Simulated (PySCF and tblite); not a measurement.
The numbers below are computed, except where a source is named.
C₅H₃F₃O, numbered as in [CH2:1]=[CH:2][C:3](=[O:4])[C:5]([F:6])=[C:7]([F:8])[F:9].

The ensemble was built from 90 distance-geometry starts (ETKDG, MMFF94s, GFN2-xTB) and rests on GFN2-xTB geometries. Weights use B3LYP-D3(BJ)/def2-SVP (IEF-PCM, acetone) energies plus GFN2-xTB zero-point and thermal terms (modes under about 100 cm⁻¹ blended into free rotors). Symmetry numbers and mirror images are counted. Conformers within 2.5 kcal/mol (GFN2-xTB free energy) were kept, 4 at most. (PySCF 2.14, tblite 0.8.)

Rotational constants are equilibrium values for the commonest isotopes; dipoles come from the energy level named and are polarised by its solvent model.

Torsions listed: C1–C2–C3–O4, O4–C3–C5–F6. Of a mirror pair one member is shown.

```csv
conformer,shape,symmetry,weight %
1,"0°, 180°",Cs,98.0
2,"148°, 165°",C1 (pair),2.0
```

Sets of constants, in random order:

```tsv
set	A (MHz)	B (MHz)	C (MHz)	abs μa (D)	abs μb (D)	abs μc (D)
P	2808	1209	878	1.61	2.37	0.67
Q	3311	1053	799	1.36	1.98	0.00
```

(1) Match each set to its conformer.

## Answers

(1) P is conformer 2, Q is conformer 1.


Conformer gaps in def2-SVP on xTB geometries can be 2 kcal/mol too large for S=O, P=O and other polar bonds.

Timing: the run behind this (12 atoms in its input) took 37 s (wall time) on one thread of Arm Neoverse V2. The host was shared, so the time is rough.
